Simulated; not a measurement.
Md III, 99 electrons, occupied as [Rn] 5f13 (the NIST ground configuration). All-electron calculation, Dirac Kohn-Sham, Slater X-alpha with alpha = 0.617, spin-unpolarised, spherical densities, point nucleus; open shells are shared between the two j in proportion to 2j + 1. Program: a radial shooting solver on a logarithmic mesh with Libxc functionals.

Normalised radial functions P(r) = r R(r) (large component), r in bohr:

r	6p3/2
0.001034	0.0018
0.001391	0.0030
0.00187	0.0051
0.002513	0.0085
0.003379	0.0141
0.004543	0.0230
0.006108	0.0367
0.008147	0.0561
0.01095	0.0834
0.01473	0.1168
0.0198	0.1499
0.02662	0.1679
0.03579	0.1467
0.04812	0.0631
0.06469	-0.0781
0.08698	-0.2077
0.116	-0.2023
0.156	0.0070
0.2097	0.2711
0.2819	0.2600
0.3791	-0.1231
0.5096	-0.4554
0.6852	-0.2457
0.9212	0.3757
1.239	0.8429
1.652	0.8643
2.221	0.5786
2.986	0.2602
4.015	0.0737
5.397	0.0116

6p3/2: eigenvalue -34.818 eV, 4 radial nodes at r = 0.0555, 0.155, 0.350, 0.777 bohr, <r> = 1.67 bohr, 90 % of the charge inside 2.44 bohr.

Time and hardware: the calculation behind this took 0.17 s on one thread (processor not recorded).
